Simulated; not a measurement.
Reactions of AlBrH4OSi (`[AlH2][O][SiH2]Br`).

Program: an electronic-structure code. Geometries: PBE0-D4/def2-TZVP. ΔE: electronic, gas phase. CBS: MP2 limit from def2 TZ/QZ plus the TZ coupled-cluster correction, frozen cores. This one scheme is used for every species. Double bonds are as drawn, so ΔE can hold a change between cis and trans. Functionals use def2-TZVPP. For Br, Se outer-core shells are correlated without core-valence functions, which leaves a few kJ/mol of doubt a bond. Scalar relativity is left out up to krypton. Each species was taken in one conformer, which may not be the lowest. Close contacts that the SMILES don't draw, and that count in the energies: Al···F 2.08 Å in `C=C(F)[SiH2][O][AlH2]`.

```csv
reaction,CCSD(T)/CBS(def2) (kJ/mol)
`[AlH2][O][SiH2]Br` + `BC=C` → `B[SiH2]Br` + `C=C[O][AlH2]`,235
`[AlH2][O][SiH2]Br` + `FC[SiH3]` → `FC[SiH2]Br` + `[AlH2][O][SiH3]`,12
`[AlH2][O][SiH2]Br` → `[OH][AlH2]` + `[SiH]Br`,316
`[AlH2][O][SiH2]Br` + `BC(F)CC` → `CC[CH](F)[AlH2]` + `BO[SiH2]Br`,57
`[AlH2][O][SiH2]Br` + `OB[NH][AlH2]` → `O[SiH](Br)[O][AlH2]` + `B[NH][AlH2]`,2
`[AlH2][O][SiH2]Br` + `F/[C]([AlH2])=C\[SiH3]` → `[AlH2][O][SiH2][AlH2]` + `F/C(Br)=C\[SiH3]`,188
`[AlH2][O][SiH2]Br` + H₂S → `[AlH2][O][SiH2]S` + HBr,?
`[AlH2][O][SiH2]Br` + `C=CF` → `C=C(F)[SiH2][O][AlH2]` + HBr,87
`[AlH2][O][SiH2]Br` + `BO` → `BO[SiH2]Br` + `[OH][AlH2]`,?
`[AlH2][O][SiH2]Br` + H₂Se → `[SeH][SiH2]Br` + `[OH][AlH2]`,?
```

Task: Fill in the missing values. (An estimate is asked.)

Result: Computed: `[AlH2][O][SiH2]Br` + H₂S → `[AlH2][O][SiH2]S` + HBr: +39.2 kJ/mol; `[AlH2][O][SiH2]Br` + `BO` → `BO[SiH2]Br` + `[OH][AlH2]`: +34.6 kJ/mol; `[AlH2][O][SiH2]Br` + H₂Se → `[SeH][SiH2]Br` + `[OH][AlH2]`: +59.9 kJ/mol.

Largest T1 diagnostic: 0.014, for `BO`.

Wall times of runs on species here (2 to 13 atoms): PBE0-D4/def2-TZVPP single point (26 runs), 0.25 to 4.7 s each; PBE0-D4/def2-TZVP relaxation (26 runs), 0.6 to 88 s each; CCSD(T)/def2-TZVPP single point (26 runs), 0.3 s to 6.9 min each; PBE0-D4/def2-TZVP vibrational analysis (20 runs), 2.9 s to 2.8 min each. They ran on 2 to 4 threads of various AMD EPYC, Arm Neoverse and Intel Xeon processors (where recorded). Some hosts were shared with other jobs. The program was a development build.
